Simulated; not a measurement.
Fr41+, configuration [Kr] 4d10. All-electron calculation, Dirac Kohn-Sham, BLYP, spin-unpolarised, spherical densities, finite nucleus; Fermi nuclear charge, rms radius 5.6951 fm. Program: a radial shooting solver on a logarithmic mesh with Libxc functionals. Some entries of the table are withheld. Estimate them.

orbital,occ.,eigenvalue (hartree),<r^2> (bohr^2)
1s1/2,2,-3780.597,(1)
2s1/2,2,-744.2019,0.004547
2p1/2,2,-719.1253,0.003166
2p3/2,4,-612.2504,0.004339
3s1/2,2,-232.0289,0.02904
3p1/2,2,(2),0.02621
3p3/2,4,(3),0.03215
3d3/2,4,-177.8110,0.02428
3d5/2,6,-172.6845,0.02587
4s1/2,2,-98.70089,0.1220
4p1/2,2,-93.67703,0.1203
4p3/2,4,-86.23239,0.1406
4d3/2,4,-78.23288,(4)
4d5/2,6,-76.71836,(5)

Answer. 
(1) 1s1/2 <r^2> (bohr^2): 0.0003058
(2) 3p1/2 eigenvalue (hartree): -220.7017
(3) 3p3/2 eigenvalue (hartree): -196.1065
(4) 4d3/2 <r^2> (bohr^2): 0.1340
(5) 4d5/2 <r^2> (bohr^2): 0.1397

The calculation behind this took 0.14 s of wall time on one thread (processor not recorded).
